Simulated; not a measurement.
Basis-set extrapolation for CH5FO2Si (`OC[SiH](O)F`) (PBE0-D4/def2-TZVP geometry, frozen core, the Gaussian-basis code of the program). Multiplicity 1, RHF reference.

```csv
,def2-TZVPP,def2-QZVPP
HF,-579.135506,-579.159014
MP2 correlation,-1.022787,-1.108087
CCSD(T) correlation,-1.083394,not run
```

Energies in hartree. Use E(X) = E(∞) + A·exp(−7.88·√X) for Hartree–Fock and E(X) = E(∞) + B·X^(−2.97) for correlation, with X = 3 and 4, and add CCSD(T) minus MP2 of the smaller set to the MP2 limit.

Task: What is the CCSD(T) energy at the basis-set limit?

Result: HF limit: -579.159014 + (-0.023508) × 0.13774 = -579.16225. MP2 limit: -1.108087 + (-0.085300) × 0.74074 = -1.17127. Higher-order term: -1.083394 − (-1.022787) = -0.06061. Total: -580.39413 hartree, 460.1 kJ/mol below CCSD(T)/def2-TZVPP.

Wall times of runs on this molecule (10 atoms): PBE0-D4/def2-TZVPP single point, 2.7 s; CCSD(T)/def2-TZVPP single point, 2.6 min. They ran on 4 threads of Arm Neoverse V1. The hosts were shared, so the times are rough. The program was a development build.
